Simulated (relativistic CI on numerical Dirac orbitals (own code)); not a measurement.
## Forbidden transitions in Rg⁵⁶⁺

These numbers are calculated, not measured: Dirac-Coulomb-Breit CI, separate exchange-only KLI orbitals for each configuration, a model potential for QED, unscaled Slater integrals (own radial code, finite nucleus).

CI space (outside the closed core [Ar] 3d10): 4s²4p⁶4d¹⁰4f⁹, 4s²4p⁶4d⁹4f¹⁰, 4s²4p⁵4d¹⁰4f¹⁰, 4s²4p⁶4d¹⁰4f⁷5s², 4s4p⁶4d¹⁰4f¹⁰, 4p⁶4d¹⁰4f¹¹, 4p⁶4d¹⁰4f¹⁰5s, 4p⁶4d¹⁰4f⁹5s². Levels of other configurations are missing.

```
λ vac (Å)                      Lower                       Upper  Type   A (s⁻¹)  E lower (cm⁻¹)  E upper (cm⁻¹)
   232.83  4s²4p⁶4d¹⁰4f⁹ ⁴I°15/2 [1]  4s²4p⁶4d¹⁰4f⁹ ²I°13/2 [29]    M1  5.08e+04               0          429494
   272.02  4s²4p⁶4d¹⁰4f⁹ ⁴G°11/2 [3]  4s²4p⁶4d¹⁰4f⁹ ²I°13/2 [29]    M1  1.16e+05           61871          429494
   272.92  4s²4p⁶4d¹⁰4f⁹ ⁴I°15/2 [1]  4s²4p⁶4d¹⁰4f⁹ ⁴H°13/2 [17]    M1  1.40e+05               0          366406
   300.85   4s²4p⁶4d¹⁰4f⁹ ⁴F°9/2 [2]   4s²4p⁶4d¹⁰4f⁹ ²H°9/2 [19]    M1  3.24e+05           43476          375863
   306.16  4s²4p⁶4d¹⁰4f⁹ ⁴I°15/2 [1]  4s²4p⁶4d¹⁰4f⁹ ⁴K°17/2 [12]    M1  1.40e+05               0          326626
   318.48  4s²4p⁶4d¹⁰4f⁹ ⁴G°11/2 [3]   4s²4p⁶4d¹⁰4f⁹ ²H°9/2 [19]    M1  1.43e+05           61871          375863
   321.76   4s²4p⁶4d¹⁰4f⁹ ²P°3/2 [4]   4s²4p⁶4d¹⁰4f⁹ ⁴P°3/2 [22]    M1  3.70e+05           79794          390583
   322.34  4s²4p⁶4d¹⁰4f⁹ ⁴G°11/2 [3]  4s²4p⁶4d¹⁰4f⁹ ²I°11/2 [18]    M1  4.10e+05           61871          372098
   344.83  4s²4p⁶4d¹⁰4f⁹ ⁴I°15/2 [1]   4s²4p⁶4d¹⁰4f⁹ ⁶H°15/2 [8]    M1  6.05e+05               0          289995
   353.34   4s²4p⁶4d¹⁰4f⁹ ²D°5/2 [5]   4s²4p⁶4d¹⁰4f⁹ ⁴G°7/2 [27]    M1  1.72e+05          137369          420379
   355.40  4s²4p⁶4d¹⁰4f⁹ ⁴I°15/2 [1]   4s²4p⁶4d¹⁰4f⁹ ⁶H°13/2 [7]    M1  6.96e+05               0          281376
   356.76   4s²4p⁶4d¹⁰4f⁹ ⁴F°9/2 [2]   4s²4p⁶4d¹⁰4f⁹ ⁶F°9/2 [11]    M1  1.80e+05           43476          323780
   363.52   4s²4p⁶4d¹⁰4f⁹ ⁴F°9/2 [2]   4s²4p⁶4d¹⁰4f⁹ ⁴F°7/2 [10]    M1  7.18e+05           43476          318563
   370.00   4s²4p⁶4d¹⁰4f⁹ ²P°3/2 [4]   4s²4p⁶4d¹⁰4f⁹ ⁴D°5/2 [16]    M1  3.78e+05           79794          350066
   371.77   4s²4p⁶4d¹⁰4f⁹ ⁴F°9/2 [2]   4s²4p⁶4d¹⁰4f⁹ ⁶F°11/2 [9]    M1  2.26e+05           43476          312463
   380.72   4s²4p⁶4d¹⁰4f⁹ ²P°3/2 [4]   4s²4p⁶4d¹⁰4f⁹ ⁴D°1/2 [15]    M1  6.53e+05           79794          342453
   381.81  4s²4p⁶4d¹⁰4f⁹ ⁴G°11/2 [3]   4s²4p⁶4d¹⁰4f⁹ ⁶F°9/2 [11]    M1  5.00e+05           61871          323780
   393.86   4s²4p⁶4d¹⁰4f⁹ ²F°7/2 [6]   4s²4p⁶4d¹⁰4f⁹ ⁴G°7/2 [27]    M1  1.59e+05          166481          420379
   399.05  4s²4p⁶4d¹⁰4f⁹ ⁴G°11/2 [3]   4s²4p⁶4d¹⁰4f⁹ ⁶F°11/2 [9]    M1  1.09e+05           61871          312463
   401.13   4s²4p⁶4d¹⁰4f⁹ ²D°5/2 [5]   4s²4p⁶4d¹⁰4f⁹ ⁴G°5/2 [20]    M1  4.32e+05          137369          386664
```

Terms are leading LS components. Brackets give the number of a level in order of energy, since labels repeat. The list gives strong lines, with weight on those to low levels, among the lowest 200 of 2768 levels, so that lines to higher ones, which can be the strongest, are missing. Levels whose partners in the same complex of configurations lie outside the list can be far off, and so can their lines. Rates are taken at the computed energies, electric ones in the length gauge.

At this charge energies of transitions that change n are usually good to better than 1 %, and those within a shell (Δn = 0) to a few per cent.

LS names give the leading component of a level, which can be under half, so a name can repeat, a term be missing and a line seem to break the LS rules.

Timing: the run behind this needed 1.4 s (wall time) on one thread (processor not recorded).
